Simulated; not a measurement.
Reactions of AlH6NOSi, SMILES `[NH2][Al]([OH])[SiH3]`.

Calculated with an electronic-structure code (gas phase, PBE0-D4/def2-TZVP geometries, no zero-point term in ΔE). CCSD(T)/CBS adds triple-zeta CCSD(T) − MP2 to the extrapolated MP2 energy (def2 sets, frozen cores). This one scheme is used for every species. For Ge outer-core shells are correlated without core-valence functions, which leaves a few kJ/mol of doubt a bond. Scalar relativity is left out up to krypton. One conformer a species, not always the lowest.

**Question.** Order these by ΔE at CCSD(T)/CBS, lowest first. (Best estimate.)
A. `[NH2][Al]([OH])[SiH3]` + `[NH2][GeH2][SiH2]O` → `[OH][Al]([OH])[SiH3]` + `N[SiH2][GeH2][NH2]`
B. `[NH2][Al]([OH])[SiH3]` + `N[SiH](F)CCl` → `[NH2][Al]([F])[SiH3]` + `N[SiH](O)CCl`
C. `[NH2][Al]([OH])[SiH3]` + H–F → `[OH][Al]([F])[SiH3]` + NH₃
D. `[NH2][Al]([OH])[SiH3]` + NH₃ → `[NH2][Al]([NH2])[OH]` + SiH₄
E. `[NH2][Al]([OH])[SiH3]` + CH₃OH → `C[O][Al]([OH])[SiH3]` + NH₃
F. `[NH2][Al]([OH])[SiH3]` + `C[SiH3]` → `[NH2][Al]([SiH3])[CH2][SiH3]` + H₂O
G. `[NH2][Al]([OH])[SiH3]` + `COC(N)O` → `COC(N)[SiH3]` + `[NH2][Al]([OH])[OH]`

**Answer.** G (-1.34 eV), C (-1.01 eV), D (-0.76 eV), E (-0.47 eV), B (-0.14 eV), A (+0.01 eV), F (+1.25 eV).

Largest T1 diagnostic: 0.013, for `[OH][Al]([F])[SiH3]`.

Wall-clock times of runs on species here: PBE0-D4/def2-TZVP vibrational analysis (13 runs), 0.8 s to 2.8 min each. They ran on 2 to 4 threads of various AMD EPYC and Arm Neoverse processors (where recorded). Some shared hosts; development build.
